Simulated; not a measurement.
Reaction (substitution at a C–O bond): `CC(C)[O][MgH]` + `C[CH](C)[Ga]([OH])[SH]` → `CC(C)[O][Ga]([SH])[CH](C)C` + `[OH][MgH]`

Isolated molecules relaxed with PBE0-D4/def2-TZVP; ΔE leaves out vibrations. CCSD(T)/CBS adds triple-zeta CCSD(T) − MP2 to the extrapolated MP2 energy (def2 sets, frozen cores). DFT in def2-TZVPP. B3LYP here is the variant with VWN-RPA as its local correlation; programs differ in this. For Ga, Mg outer-core shells are correlated without core-valence functions, which leaves a few kJ/mol of doubt a bond. Scalar relativity is left out up to krypton. Each species was taken in one conformer, which may not be the lowest.

```json
{"level": "PBE-D4", "ΔE (kJ/mol)": "4.1", "difference from CCSD(T)/CBS": "-0.3"}
{"level": "r2SCAN-D4", "ΔE (kJ/mol)": "4.5", "difference from CCSD(T)/CBS": "0.1"}
{"level": "B3LYP-D4", "ΔE (kJ/mol)": "1.4", "difference from CCSD(T)/CBS": "-3.0"}
{"level": "ωB97X-V", "ΔE (kJ/mol)": "2.6", "difference from CCSD(T)/CBS": "-1.8"}
{"level": "ωB97M-V", "ΔE (kJ/mol)": "2.8", "difference from CCSD(T)/CBS": "-1.6"}
{"level": "PBE", "ΔE (kJ/mol)": "10.6", "difference from CCSD(T)/CBS": "6.2"}
{"level": "B3LYP", "ΔE (kJ/mol)": "10.8", "difference from CCSD(T)/CBS": "6.4"}
{"level": "HF/def2-TZVPP", "ΔE (kJ/mol)": "11.4", "difference from CCSD(T)/CBS": "7.0"}
{"level": "SCS-MP2/def2-TZVPP", "ΔE (kJ/mol)": "2.0", "difference from CCSD(T)/CBS": "-2.4"}
{"level": "CCSD/def2-TZVPP", "ΔE (kJ/mol)": "2.8", "difference from CCSD(T)/CBS": "-1.6"}
{"level": "CCSD(T)/def2-TZVPP", "ΔE (kJ/mol)": "1.2", "difference from CCSD(T)/CBS": "-3.2"}
{"level": "HF/def2-QZVPP", "ΔE (kJ/mol)": "12.1", "difference from CCSD(T)/CBS": "7.7"}
{"level": "SCS-MP2/def2-QZVPP", "ΔE (kJ/mol)": "4.1", "difference from CCSD(T)/CBS": "-0.3"}
{"level": "HF/CBS(def2)", "ΔE (kJ/mol)": "12.2", "difference from CCSD(T)/CBS": "7.8"}
{"level": "MP2/CBS(def2)", "ΔE (kJ/mol)": "3.0", "difference from CCSD(T)/CBS": "-1.4"}
{"level": "CCSD/CBS(def2)", "ΔE (kJ/mol)": "6.0", "difference from CCSD(T)/CBS": "1.6"}
{"level": "CCSD(T)/CBS", "ΔE (kJ/mol)": "4.4", "difference from CCSD(T)/CBS": "0"}
```

Largest T1 diagnostic among the species: 0.012.

In def2-TZVPP, CCSD(T) changes the Hartree–Fock value by −10.2 kJ/mol (the triples alone add −1.6 kJ/mol) and MP2 changes it by −11.6 kJ/mol. The D4 term adds −9.4 kJ/mol with B3LYP and −6.4 kJ/mol with PBE0; it sums over pairs of atoms, weighted by their polarisabilities, and B3LYP, whose exchange is more repulsive, gets the larger term.

CCSD(T)/CBS has its own doubt, a few kJ/mol and more with outer-core shells, so smaller differences from it don't rank the levels.

Wall-clock times of runs on species here (4 to 24 atoms): PBE-D4/def2-TZVPP single point (4 runs), 0.45 to 10 s each on 2 to 4 threads, plus one NVIDIA H100 GPU for 2 of the runs; B3LYP-D4/def2-TZVPP single point (4 runs), 0.5 to 13 s each on 2 to 4 threads, plus one NVIDIA H100 GPU for 2 of the runs; CCSD(T)/def2-QZVPP single point, 7.5 s on 4 threads; wB97M-V/def2-TZVPP single point (4 runs), 1.7 to 21 s each on 2 to 4 threads, plus one NVIDIA H100 GPU for 2 of the runs; PBE0-D4/def2-TZVP relaxation (4 runs), 4.4 to 91 s each on 2 to 4 threads, plus one NVIDIA H100 GPU for 2 of the runs; CCSD(T)/def2-TZVPP single point (4 runs), 0.95 s to 5.2 min each on 2 to 4 threads, plus one NVIDIA H100 GPU for 2 of the runs. They ran on various AMD EPYC and Arm Neoverse processors (where recorded). Some hosts and some GPUs were shared, and the program was a development build.
